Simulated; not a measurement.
Correlation energies of CH5F2NOSi, SMILES `N[SiH](F)OCF` by basis set

| atom | x (Å) | y (Å) | z (Å) |
| --- | --- | --- | --- |
| N1 | 0.078 | 0.516 | 2.085 |
| Si2 | -0.540 | -0.128 | 0.659 |
| F3 | -1.676 | 0.752 | -0.046 |
| O4 | 0.711 | -0.155 | -0.406 |
| C5 | 0.594 | -0.201 | -1.775 |
| F6 | 0.130 | -1.435 | -2.169 |
| H7 | 0.725 | 1.285 | 2.107 |
| H8 | -0.341 | 0.331 | 2.979 |
| H9 | -1.152 | -1.440 | 0.928 |
| H10 | 1.586 | -0.067 | -2.211 |
| H11 | -0.116 | 0.543 | -2.150 |

The species carries charge 0 and has multiplicity 1. All single points use the PBE0-D4/def2-TZVP geometry. It is one conformer, not always the lowest. Frozen core, restricted reference. CBS rows extrapolate triple and quadruple zeta; past MP2 they add the triple-zeta difference.

```
     basis     HF (Eh)  MP2 corr.
def2-TZVPP  -658.23835   -1.22901
def2-QZVPP  -658.26561   -1.33351
```

Question: Estimate the CCSD correlation energy and the (T) correction in each basis where they were run (hartree).

Answer: 
```csv
basis,CCSD corr.,(T)
def2-TZVPP,-1.25580,-0.04175
CBS(def2),-1.43770,as TZ
```

Wall-clock times of runs on this molecule (11 atoms): PBE0-D4/def2-TZVPP single point, 3.3 s; MP2/def2-QZVPP single point, 25 s; PBE0-D4/def2-TZVP relaxation, 51 s. They ran on 4 threads of Arm Neoverse V2. The hosts were shared, and the program was a development build.
